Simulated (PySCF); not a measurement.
The aim was a calculation of silylphosphine (H$_{5}$PSi), singlet, geometry from GFN2-xTB with DF-MP2/cc-pVDZ (PySCF).

Here is a job for PySCF.
```python
from pyscf import gto, scf, mp

mol = gto.M(
    atom='''
Si   -1.058268    0.096788    0.220006
P     1.099460   -0.077151   -0.338154
H    -1.786649   -0.873053   -0.596326
H    -1.469203    1.463529   -0.097295
H    -1.309633   -0.171919    1.638054
H     1.313185   -1.275946    0.317205
H     1.576150    0.659623    0.730591
''',
    basis='cc-pvdz',
    charge=0,
    spin=0,
    verbose=4,
)

mf = scf.RHF(mol)
mf = mf.density_fit(auxbasis='def2-universal-jkfit')
mf.kernel()

pt = mf.MP2(frozen=10)
pt.kernel()
print('E(MP2) = %.10f' % pt.e_tot)
```

It wrote (shortened):

```
PySCF version 2.14.0

[INPUT] verbose = 4
[INPUT] num. atoms = 7
[INPUT] num. electrons = 34
[INPUT] charge = 0
[INPUT] spin (= nelec alpha-beta = 2S) = 0
[INPUT] symmetry False subgroup None
[INPUT] Mole.unit = angstrom
[INPUT] Symbol           X                Y                Z      unit          X                Y                Z       unit  Magmom
[INPUT]  1 Si    -1.058268000000   0.096788000000   0.220006000000 AA   -1.999836686391   0.182902812144   0.415751085761 Bohr   0.0
[INPUT]  2 P      1.099460000000  -0.077151000000  -0.338154000000 AA    2.077678284914  -0.145794260236  -0.639018447926 Bohr   0.0
[INPUT]  3 H     -1.786649000000  -0.873053000000  -0.596326000000 AA   -3.376277290728  -1.649831062230  -1.126892820957 Bohr   0.0
[INPUT]  4 H     -1.469203000000   1.463529000000  -0.097295000000 AA   -2.776391291389   2.765668985359  -0.183860903290 Bohr   0.0
[INPUT]  5 H     -1.309633000000  -0.171919000000   1.638054000000 AA   -2.474847693693  -0.324879825609   3.095473437248 Bohr   0.0
[INPUT]  6 H      1.313185000000  -1.275946000000   0.317205000000 AA    2.481560000887  -2.411188489734   0.599430575343 Bohr   0.0
[INPUT]  7 H      1.576150000000   0.659623000000   0.730591000000 AA    2.978491831233   1.246506815464   1.380616899072 Bohr   0.0

nuclear repulsion = 91.4738234457536
number of shells = 25
number of NR pGTOs = 117
number of NR cGTOs = 61
basis = cc-pvdz
ecp = {}

******** <class 'pyscf.df.df_jk.DFRHF'> ********
method = DFRHF
initial guess = minao
damping factor = 0
level_shift factor = 0
DIIS = <class 'pyscf.scf.diis.CDIIS'>
diis_start_cycle = 1
diis_space = 8
diis_damp = 0
SCF conv_tol = 1e-09
SCF conv_tol_grad = None
SCF max_cycles = 50
direct_scf = False
Set gradient conv threshold to 3.16228e-05
Initial guess from minao.
******** <class 'pyscf.df.df.DF'> ********
auxbasis = def2-universal-jkfit
init E= -632.36203938804
  HOMO = -0.278229024086591  LUMO = 0.0947343705726191  gap/eV = 10.14885
cycle= 1 E= -632.542902822444  delta_E= -0.181  |g|= 0.219  |ddm|= 1.85
  HOMO = -0.368351835025932  LUMO = 0.126844815601234  gap/eV = 13.47499
cycle= 2 E= -632.567674286519  delta_E= -0.0248  |g|= 0.062  |ddm|= 0.263
  HOMO = -0.365123164467055  LUMO = 0.145139634380868  gap/eV = 13.88496
cycle= 3 E= -632.570002431477  delta_E= -0.00233  |g|= 0.0196  |ddm|= 0.0872
  HOMO = -0.365698100628034  LUMO = 0.143439300201621  gap/eV = 13.85433
cycle= 4 E= -632.570278019936  delta_E= -0.000276  |g|= 0.00362  |ddm|= 0.0364
  HOMO = -0.366585163944611  LUMO = 0.143183514362796  gap/eV = 13.87151
cycle= 5 E= -632.570290558231  delta_E= -1.25e-05  |g|= 0.0009  |ddm|= 0.0101
  HOMO = -0.366587657730328  LUMO = 0.143179850289993  gap/eV = 13.87148
cycle= 6 E= -632.570291386487  delta_E= -8.28e-07  |g|= 0.000192  |ddm|= 0.0029
  HOMO = -0.366622563904347  LUMO = 0.143187728926224  gap/eV = 13.87264
cycle= 7 E= -632.570291422186  delta_E= -3.57e-08  |g|= 3.92e-05  |ddm|= 0.000629
  HOMO = -0.366623945153821  LUMO = 0.14318501233482  gap/eV = 13.87261
cycle= 8 E= -632.570291423864  delta_E= -1.68e-09  |g|= 8.66e-06  |ddm|= 0.000133
  HOMO = -0.366624092790575  LUMO = 0.143185203676484  gap/eV = 13.87262
cycle= 9 E= -632.570291423945  delta_E= -8.09e-11  |g|= 1.29e-06  |ddm|= 3.01e-05
  HOMO = -0.366624185856318  LUMO = 0.14318521874138  gap/eV = 13.87262
Extra cycle  E= -632.570291423946  delta_E= -9.09e-13  |g|= 5.42e-07  |ddm|= 3.11e-06
converged SCF energy = -632.570291423946

******** <class 'pyscf.mp.dfmp2.DFRMP2'> ********
nocc = 17, nmo = 61
E(DFRMP2) = -632.817607796426  E_corr = -0.247316372479838
E(SCS-DFRMP2) = -632.828473369028  E_corr = -0.258181945082178
E_corr(same-spin) = -0.0445358098772625
E_corr(oppo-spin) = -0.202780562602575
E(MP2) = -632.8176077964
```

### Question
Find the mistake and give the fix.

### Answer
frozen was passed through mf.MP2(...) on a density-fitted mean field. The run ends without an error, but with the wrong result: -632.81761 Eh against -632.80255 Eh for the correct input (-9.45 kcal/mol). Signs: MP2 correlation energy -0.2473 Eh in place of -0.2323 Eh. Mend: mp.MP2(mf, frozen=10).
```diff
-pt = mf.MP2(frozen=10)
+pt = mp.MP2(mf, frozen=10)
 pt.kernel()
```
